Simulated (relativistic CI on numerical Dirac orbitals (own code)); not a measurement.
Electric-dipole lines of Es96+

Computed by Dirac-Coulomb-Breit CI, orbitals from a KLI potential per configuration, model QED, unscaled Slater integrals (own radial code, finite nucleus).

Configurations in the expansion (outside the closed core 1s2): 2s, 2p, 3s, 3p, 3d, 4s, 4p, 4d, 4f, 5s, 5p, 5d, 5f, 5g. Levels of other configurations are missing.

```tsv
λ vac (nm)	Lower	Upper	A (s⁻¹)	E lower (eV)	E upper (eV)
0.04026	2p ²P°1/2 [2]	4d ²D3/2 [12]	2.19e+15	319.2	31113.2
0.04447	2p ²P°3/2 [3]	5d ²D5/2 [21]	8.40e+14	6352.2	34232.4
0.04970	2p ²P°3/2 [3]	4d ²D5/2 [14]	1.83e+15	6352.2	31298.5
0.05044	2s ²S1/2 [1]	3p ²P°3/2 [6]	1.31e+15	0.0	24579.1
0.05109	2p ²P°1/2 [2]	3d ²D3/2 [7]	5.86e+15	319.2	24588.3
0.05444	2s ²S1/2 [1]	3p ²P°1/2 [5]	3.06e+15	0.0	22774.0
0.06641	2p ²P°3/2 [3]	3d ²D5/2 [8]	5.60e+15	6352.2	25022.7
0.06799	2p ²P°3/2 [3]	3d ²D3/2 [7]	9.21e+14	6352.2	24588.3
0.07587	2p ²P°3/2 [3]	3s ²S1/2 [4]	1.17e+15	6352.2	22694.0
0.10911	3p ²P°1/2 [5]	5d ²D3/2 [19]	2.61e+14	22774.0	34137.4
0.12844	3p ²P°3/2 [6]	5d ²D5/2 [21]	3.08e+14	24579.1	34232.4
0.12856	3d ²D3/2 [7]	5f ²F°5/2 [20]	4.17e+14	24588.3	34232.2
0.13397	3d ²D5/2 [8]	5f ²F°7/2 [23]	4.03e+14	25022.7	34277.2
0.14734	3s ²S1/2 [4]	4p ²P°3/2 [11]	1.30e+14	22694.0	31109.0
0.14868	3p ²P°1/2 [5]	4d ²D3/2 [12]	4.35e+14	22774.0	31113.2
0.16177	3s ²S1/2 [4]	4p ²P°1/2 [10]	3.90e+14	22694.0	30358.4
0.18452	3p ²P°3/2 [6]	4d ²D5/2 [14]	6.11e+14	24579.1	31298.5
0.18478	3d ²D3/2 [7]	4f ²F°5/2 [13]	1.21e+15	24588.3	31298.2
0.18975	3p ²P°3/2 [6]	4d ²D3/2 [12]	1.12e+14	24579.1	31113.2
0.19486	3d ²D5/2 [8]	4f ²F°7/2 [15]	1.21e+15	25022.7	31385.4
0.19518	2s ²S1/2 [1]	2p ²P°3/2 [3]	2.03e+14	0.0	6352.2
0.19757	3d ²D5/2 [8]	4f ²F°5/2 [13]	7.91e+13	25022.7	31298.2
0.21569	3p ²P°3/2 [6]	4s ²S1/2 [9]	3.14e+14	24579.1	30327.3
0.32809	4p ²P°1/2 [10]	5d ²D3/2 [19]	7.05e+13	30358.4	34137.4
0.36155	4s ²S1/2 [9]	5p ²P°1/2 [17]	8.78e+13	30327.3	33756.5
0.39696	4p ²P°3/2 [11]	5d ²D5/2 [21]	1.25e+14	31109.0	34232.4
0.39751	4d ²D3/2 [12]	5f ²F°5/2 [20]	2.17e+14	31113.2	34232.2
0.40941	4p ²P°3/2 [11]	5d ²D3/2 [19]	2.40e+13	31109.0	34137.4
0.41621	4f ²F°5/2 [13]	5g ²G7/2 [22]	3.73e+14	31298.2	34277.1
0.41624	4d ²D5/2 [14]	5f ²F°7/2 [23]	2.29e+14	31298.5	34277.2
0.42489	4f ²F°7/2 [15]	5g ²G9/2 [24]	3.76e+14	31385.4	34303.4
0.42876	4f ²F°7/2 [15]	5g ²G7/2 [22]	1.32e+13	31385.4	34277.1
0.46906	4d ²D3/2 [12]	5p ²P°1/2 [17]	5.37e+13	31113.2	33756.5
0.47102	4p ²P°3/2 [11]	5s ²S1/2 [16]	1.03e+14	31109.0	33741.3
0.65770	3s ²S1/2 [4]	3p ²P°3/2 [6]	3.29e+13	22694.0	24579.1
0.68337	3p ²P°1/2 [5]	3d ²D3/2 [7]	2.02e+13	22774.0	24588.3
1.5860	4s ²S1/2 [9]	4p ²P°3/2 [11]	8.04e+12	30327.3	31109.0
1.6426	4p ²P°1/2 [10]	4d ²D3/2 [12]	6.25e+12	30358.4	31113.2
2.7947	3p ²P°3/2 [6]	3d ²D5/2 [8]	3.78e+11	24579.1	25022.7
3.1472	5s ²S1/2 [16]	5p ²P°3/2 [18]	2.62e+12	33741.3	34135.2
3.2549	5p ²P°1/2 [17]	5d ²D3/2 [19]	2.20e+12	33756.5	34137.4
6.5455	4p ²P°3/2 [11]	4d ²D5/2 [14]	1.26e+11	31109.0	31298.5
6.7034	4d ²D3/2 [12]	4f ²F°5/2 [13]	6.97e+10	31113.2	31298.2
12.762	5p ²P°3/2 [18]	5d ²D5/2 [21]	4.68e+10	34135.2	34232.4
13.075	5d ²D3/2 [19]	5f ²F°5/2 [20]	3.36e+10	34137.4	34232.2
```

Terms are leading LS components. Brackets give the number of a level in order of energy, since labels repeat. The list gives strong lines, with weight on those to low levels, without lines whose two gauges differ by over a factor of 2.5. Levels whose partners in the same complex of configurations lie outside the list can be far off, and so can their lines. Rates are taken at the computed energies, electric ones in the length gauge.

At this charge energies of transitions that change n are usually good to better than 1 %, and those within a shell (Δn = 0) to a few per cent.

Timing: the run behind this took 0.41 s (wall time) on one thread (processor not recorded).
